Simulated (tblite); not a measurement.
Parent: `[Cl:1][CH2:2][SiH2:3][c:4]1[cH:5][cH:6][cH:7][cH:8][n:9]1` with Cl1–C2–Si3–C4 180°, C2–Si3–C4–C5 180°, C6H8ClNSi.

Structures optimised with GFN2-xTB, isolated species. One conformer each, not checked by frequencies here.

| coordinate of the parent | value |
| --- | --- |
| Cl1–C2 | 1.784 Å |
| C2–Si3 | 1.905 Å |
| Si3–C4 | 1.892 Å |
| C4–C5 | 1.392 Å |
| C5–C6 | 1.384 Å |
| C6–C7 | 1.386 Å |
| C7–C8 | 1.387 Å |
| C8–N9 | 1.319 Å |
| C4–N9 | 1.332 Å |
| Cl1–C2–Si3 | 109.2° |
| C2–Si3–C4 | 106.8° |
| Si3–C4–C5 | 122.9° |
| Si3–C4–N9 | 115.6° |
| C5–C4–N9 | 121.5° |
| C4–C5–C6 | 119.4° |
| C5–C6–C7 | 118.6° |
| C6–C7–C8 | 118.0° |
| C7–C8–N9 | 123.4° |
| C4–N9–C8 | 119.1° |

Problem. How does the shared frame change in `[NH2:1][c:2]1[cH:3][cH:4][c:5]([SiH2:6][CH2:7][Cl:8])[n:9][cH:10]1` with C4–C5–Si6–C7 -178°, C5–Si6–C7–Cl8 179°, C6H9ClN2Si? Atoms pair as Cl1 = Cl8, C2 = C7, Si3 = Si6, C4 = C5, C5 = C4, C6 = C3, C7 = C2, C8 = C10, N9 = N9 (parent first).

Solution. 
```
    parent    relative  value in the relative  change
    Cl1–C2      Cl8–C7                1.783 Å  -0.001
    C2–Si3      C7–Si6                1.906 Å  +0.001
    Si3–C4      Si6–C5                1.885 Å  -0.007
     C4–C5       C5–C4                1.393 Å  +0.001
     C5–C6       C4–C3                1.379 Å  -0.005
     C6–C7       C3–C2                1.397 Å  +0.011
     C7–C8      C2–C10                1.402 Å  +0.015
     C8–N9      C10–N9                1.313 Å  -0.006
     C4–N9       C5–N9                1.334 Å  +0.002
Cl1–C2–Si3  Cl8–C7–Si6                 109.5°    +0.3
 C2–Si3–C4   C7–Si6–C5                 106.9°    +0.1
 Si3–C4–C5   Si6–C5–C4                 123.1°    +0.2
 Si3–C4–N9   Si6–C5–N9                 116.1°    +0.5
  C5–C4–N9    C4–C5–N9                 120.8°    -0.7
  C4–C5–C6    C5–C4–C3                 119.9°    +0.5
  C5–C6–C7    C4–C3–C2                 119.0°    +0.4
  C6–C7–C8   C3–C2–C10                 116.8°    -1.2
  C7–C8–N9   C2–C10–N9                 123.8°    +0.4
  C4–N9–C8   C5–N9–C10                 119.7°    +0.6
```

Of the parent's bonds, C7–C8 changes most (+0.015 Å). Bonds of the relative outside the shared frame: N1–C2 1.371 Å.

Problem. How does the shared frame change in `[NH2:1][c:2]1[cH:3][cH:4][cH:5][n:6][c:7]1[SiH2:8][CH2:9][Cl:10]` with N6–C7–Si8–C9 0°, C7–Si8–C9–Cl10 179°, C6H9ClN2Si? Atoms pair as Cl1 = Cl10, C2 = C9, Si3 = Si8, C4 = C7, C5 = C2, C6 = C3, C7 = C4, C8 = C5, N9 = N6 (parent first).

Solution. 
```json
{"parent": "Cl1–C2", "relative": "Cl10–C9", "value in the relative": "1.782 Å", "change": "-0.002"}
{"parent": "C2–Si3", "relative": "C9–Si8", "value in the relative": "1.902 Å", "change": "-0.003"}
{"parent": "Si3–C4", "relative": "Si8–C7", "value in the relative": "1.886 Å", "change": "-0.006"}
{"parent": "C4–C5", "relative": "C7–C2", "value in the relative": "1.406 Å", "change": "+0.014"}
{"parent": "C5–C6", "relative": "C2–C3", "value in the relative": "1.398 Å", "change": "+0.014"}
{"parent": "C6–C7", "relative": "C3–C4", "value in the relative": "1.380 Å", "change": "-0.006"}
{"parent": "C7–C8", "relative": "C4–C5", "value in the relative": "1.389 Å", "change": "+0.002"}
{"parent": "C8–N9", "relative": "C5–N6", "value in the relative": "1.318 Å", "change": "-0.001"}
{"parent": "C4–N9", "relative": "C7–N6", "value in the relative": "1.329 Å", "change": "-0.003"}
{"parent": "Cl1–C2–Si3", "relative": "Cl10–C9–Si8", "value in the relative": "109.4°", "change": "+0.2"}
{"parent": "C2–Si3–C4", "relative": "C9–Si8–C7", "value in the relative": "106.4°", "change": "-0.4"}
{"parent": "Si3–C4–C5", "relative": "Si8–C7–C2", "value in the relative": "124.2°", "change": "+1.3"}
{"parent": "Si3–C4–N9", "relative": "Si8–C7–N6", "value in the relative": "114.2°", "change": "-1.4"}
{"parent": "C5–C4–N9", "relative": "C2–C7–N6", "value in the relative": "121.6°", "change": "+0.1"}
{"parent": "C4–C5–C6", "relative": "C7–C2–C3", "value in the relative": "118.0°", "change": "-1.4"}
{"parent": "C5–C6–C7", "relative": "C2–C3–C4", "value in the relative": "119.3°", "change": "+0.7"}
{"parent": "C6–C7–C8", "relative": "C3–C4–C5", "value in the relative": "118.4°", "change": "+0.4"}
{"parent": "C7–C8–N9", "relative": "C4–C5–N6", "value in the relative": "122.7°", "change": "-0.7"}
{"parent": "C4–N9–C8", "relative": "C7–N6–C5", "value in the relative": "120.0°", "change": "+0.9"}
```

Of the parent's bonds, C4–C5 and C5–C6 change most and about equally (+0.014 Å). Bonds of the relative outside the shared frame: N1–C2 1.372 Å.

Problem. How does the shared frame change in `[F:1][CH2:2][SiH2:3][c:4]1[cH:5][cH:6][cH:7][cH:8][n:9]1` with F1–C2–Si3–C4 180°, C2–Si3–C4–C5 180°, C6H8FNSi? Atoms pair as C2 = C2, Si3 = Si3, C4 = C4, C5 = C5, C6 = C6, C7 = C7, C8 = C8, N9 = N9 (parent first).

Solution. 
```json
{"parent": "C2–Si3", "relative": "C2–Si3", "value in the relative": "1.911 Å", "change": "+0.006"}
{"parent": "Si3–C4", "relative": "Si3–C4", "value in the relative": "1.893 Å", "change": "+0.001"}
{"parent": "C4–C5", "relative": "C4–C5", "value in the relative": "1.392 Å", "change": "0.000"}
{"parent": "C5–C6", "relative": "C5–C6", "value in the relative": "1.384 Å", "change": "0.000"}
{"parent": "C6–C7", "relative": "C6–C7", "value in the relative": "1.386 Å", "change": "0.000"}
{"parent": "C7–C8", "relative": "C7–C8", "value in the relative": "1.387 Å", "change": "0.000"}
{"parent": "C8–N9", "relative": "C8–N9", "value in the relative": "1.319 Å", "change": "0.000"}
{"parent": "C4–N9", "relative": "C4–N9", "value in the relative": "1.332 Å", "change": "0.000"}
{"parent": "C2–Si3–C4", "relative": "C2–Si3–C4", "value in the relative": "106.4°", "change": "-0.4"}
{"parent": "Si3–C4–C5", "relative": "Si3–C4–C5", "value in the relative": "122.9°", "change": "0.0"}
{"parent": "Si3–C4–N9", "relative": "Si3–C4–N9", "value in the relative": "115.7°", "change": "+0.1"}
{"parent": "C5–C4–N9", "relative": "C5–C4–N9", "value in the relative": "121.4°", "change": "-0.1"}
{"parent": "C4–C5–C6", "relative": "C4–C5–C6", "value in the relative": "119.4°", "change": "0.0"}
{"parent": "C5–C6–C7", "relative": "C5–C6–C7", "value in the relative": "118.6°", "change": "0.0"}
{"parent": "C6–C7–C8", "relative": "C6–C7–C8", "value in the relative": "118.0°", "change": "0.0"}
{"parent": "C7–C8–N9", "relative": "C7–C8–N9", "value in the relative": "123.4°", "change": "0.0"}
{"parent": "C4–N9–C8", "relative": "C4–N9–C8", "value in the relative": "119.1°", "change": "0.0"}
```

Of the parent's bonds, C2–Si3 changes most (+0.006 Å). Bonds of the relative outside the shared frame: F1–C2 1.383 Å. Point group Cs → Cs.

Problem. How does the shared frame change in `[CH3:1][c:2]1[cH:3][cH:4][c:5]([SiH2:6][CH2:7][Cl:8])[n:9][cH:10]1` with C4–C5–Si6–C7 180°, C5–Si6–C7–Cl8 180°, C7H10ClNSi? Atoms pair as Cl1 = Cl8, C2 = C7, Si3 = Si6, C4 = C5, C5 = C4, C6 = C3, C7 = C2, C8 = C10, N9 = N9 (parent first).

Solution. 
| parent | relative | value in the relative | change |
| --- | --- | --- | --- |
| Cl1–C2 | Cl8–C7 | 1.784 Å | 0.000 |
| C2–Si3 | C7–Si6 | 1.905 Å | 0.000 |
| Si3–C4 | Si6–C5 | 1.890 Å | -0.002 |
| C4–C5 | C5–C4 | 1.391 Å | -0.001 |
| C5–C6 | C4–C3 | 1.383 Å | -0.001 |
| C6–C7 | C3–C2 | 1.391 Å | +0.005 |
| C7–C8 | C2–C10 | 1.393 Å | +0.006 |
| C8–N9 | C10–N9 | 1.318 Å | -0.001 |
| C4–N9 | C5–N9 | 1.332 Å | 0.000 |
| Cl1–C2–Si3 | Cl8–C7–Si6 | 109.1° | -0.1 |
| C2–Si3–C4 | C7–Si6–C5 | 107.0° | +0.2 |
| Si3–C4–C5 | Si6–C5–C4 | 123.1° | +0.2 |
| Si3–C4–N9 | Si6–C5–N9 | 115.8° | +0.2 |
| C5–C4–N9 | C4–C5–N9 | 121.1° | -0.4 |
| C4–C5–C6 | C5–C4–C3 | 119.5° | +0.1 |
| C5–C6–C7 | C4–C3–C2 | 119.3° | +0.7 |
| C6–C7–C8 | C3–C2–C10 | 116.7° | -1.3 |
| C7–C8–N9 | C2–C10–N9 | 124.1° | +0.7 |
| C4–N9–C8 | C5–N9–C10 | 119.2° | +0.1 |

Of the parent's bonds, C6–C7 and C7–C8 change most and about equally (+0.005 to +0.006 Å). Bonds of the relative outside the shared frame: C1–C2 1.495 Å.

Problem. How does the shared frame change in `[Cl:1][CH2:2][SiH2:3][SiH2:4][c:5]1[cH:6][cH:7][cH:8][cH:9][n:10]1` with Cl1–C2–Si3–Si4 -175°, C2–Si3–Si4–C5 -42°, Si3–Si4–C5–C6 168°, C6H10ClNSi2? Atoms pair as Si3 = Si4, C4 = C5, C5 = C6, C6 = C7, C7 = C8, C8 = C9, N9 = N10 (parent first).

Solution. 
```tsv
parent	relative	value in the relative	change
Si3–C4	Si4–C5	1.896 Å	+0.004
C4–C5	C5–C6	1.391 Å	-0.001
C5–C6	C6–C7	1.384 Å	0.000
C6–C7	C7–C8	1.386 Å	0.000
C7–C8	C8–C9	1.387 Å	0.000
C8–N9	C9–N10	1.320 Å	+0.001
C4–N9	C5–N10	1.332 Å	0.000
Si3–C4–C5	Si4–C5–C6	125.1°	+2.2
Si3–C4–N9	Si4–C5–N10	113.5°	-2.1
C5–C4–N9	C6–C5–N10	121.4°	-0.1
C4–C5–C6	C5–C6–C7	119.4°	0.0
C5–C6–C7	C6–C7–C8	118.7°	+0.1
C6–C7–C8	C7–C8–C9	118.0°	0.0
C7–C8–N9	C8–C9–N10	123.3°	-0.1
C4–N9–C8	C5–N10–C9	119.2°	+0.1
```

Of the parent's bonds, Si3–C4 changes most (+0.004 Å). Bonds of the relative outside the shared frame: Cl1–C2 1.784, C2–Si3 1.915, Si3–Si4 2.313 Å. Point group Cs → C1.

All values are computed, not measured.

Time and hardware: 6 timed runs behind this (GFN2-xTB geometry optimisation; inputs of 17 to 20 atoms) needed 0.5 to 4.1 s of wall time each (median 0.89 s), on one thread of Arm Neoverse N1. The hosts were shared with other jobs, which can slow a run.
